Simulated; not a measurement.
Values are calculated unless marked as measured or tabulated.
Species: Ru IX. Configuration: [Ar] 3d10 4s1 4p6 4d1 (not the ground configuration).

Code: a radial shooting solver on a logarithmic mesh with Libxc functionals. Model: scalar-relativistic Kohn-Sham, LDA (Slater exchange, Perdew-Wang correlation), spin-polarised, spherical densities, finite nucleus; open shells are filled with parallel spins first (spin-orbit coupling, left out, can overturn this in heavy ions); Fermi nuclear charge, rms radius 4.4809 fm.

Energy parts (hartree):
| part | energy |
|---|---|
| total | -4507.02789 |
| kinetic | 4660.02287 |
| electron-nucleus | -10692.22615 |
| Hartree | 1649.33194 |
| exchange-correlation | -124.15656 |

Orbitals (lengths in bohr, moments of r in powers of bohr; <r^-3> diverges for s and p1/2):
orbital,occ.,eigenvalue (hartree),<r^4>,<r>,<1/r>,<r^-3>
1s up,1,-810.3095,5.930e-06,0.03347,45.82,-
1s down,1,-810.2973,5.930e-06,0.03347,45.82,-
2s up,1,-121.0194,0.001079,0.1458,10.36,-
2s down,1,-121.0017,0.001079,0.1458,10.36,-
2p up,3,-109.0101,0.0007716,0.1270,10.05,2997
2p down,3,-108.9945,0.0007715,0.1270,10.05,2997
3s up,1,-25.48504,0.05301,0.4026,3.597,-
3s down,1,-25.46493,0.05286,0.4025,3.598,-
3p up,3,-21.53799,0.05734,0.4025,3.429,517.4
3p down,3,-21.51667,0.05711,0.4022,3.430,517.7
3d up,5,-15.17865,0.05790,0.3824,3.207,70.00
3d down,5,-15.15482,0.05749,0.3820,3.209,70.08
4s up,1,-7.52950,1.556,0.9609,1.434,-
4s down,0,-7.43591,1.565,0.9616,1.434,-
4p up,3,-6.33393,2.076,1.025,1.323,98.43
4p down,3,-6.24211,2.101,1.027,1.321,98.16
4d up,1,-4.51705,3.739,1.168,1.125,10.82
4d down,0,-4.43249,3.848,1.174,1.119,10.69

The highest occupied level is 4d up at -122.92 eV. The configuration is held as typed, so some empty levels lie below it. Summed over all electrons, <r^2> = 13.17 bohr^2, which gives a Langevin (diamagnetic) susceptibility term of -10.4 x 10^-6 cm^3/mol. The electron density at the nucleus is 1.118e+05 e/bohr^3 (large components only).

Cost: the run behind this took 0.18 s of wall time on one thread (processor not recorded).
